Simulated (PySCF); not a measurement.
## Substituent effects on chemical shifts

Parent skeleton `[BH2:1][AsH2:2]`; one hydrogen on atom 1 is replaced by X. Hydrogens on one atom are averaged.

Theoretical values (PySCF 2.14.0 with density-fitted response routines): geometry: PBE0-D3(BJ)/def2-SVP, PBE0/pcSseg-1 with gauge-including orbitals. Relativity neglected, one conformer, in vacuum, fast rotation and ring inversion assumed for equivalent nuclei.

References, each an isolated molecule treated in the same way: 11B against BF3·OEt2; AsH3 for 75As; 1H against TMS.

Parent (X = H): B1 104.8, As2 235.7, H(B1) 9.67, H(As2) 3.81 ppm. Effects are Δδ = δ(X) − δ(H), positive for deshielding.

Task: Give Δδ (ppm) for X = cBu, BH2, OSiH3, NHCH3, OGeH3, CH3, C2H5.

Result: 
```tsv
X	SMILES	B1	As2	H(B1)	H(As2)
cBu	[AsH2]BC1CCC1	-0.7	-70.0	-0.52	-0.62
BH2	BB[AsH2]	+11.7	-91.1	+1.70	-0.42
OSiH3	[SiH3]OB[AsH2]	-39.3	-137.9	-2.75	-1.26
NHCH3	CNB[AsH2]	-57.0	-158.3	-3.89	-1.71
OGeH3	[GeH3][O]B[AsH2]	-41.5	-145.4	-2.69	-1.37
CH3	CB[AsH2]	-0.3	-40.9	-0.38	-0.52
C2H5	CCB[AsH2]	-0.2	-60.7	-0.53	-0.64
```

Task: Which position responds most, and to which substituents?

Result: As2: from -158.3 ppm with NHCH3 to -40.9 ppm with CH3.

Run times: 8 timed runs behind this (PBE0/pcSseg-1 NMR shielding; inputs of 6 to 16 atoms) took 3 to 25 s of wall time each (median 10 s), on one thread (processor not recorded).
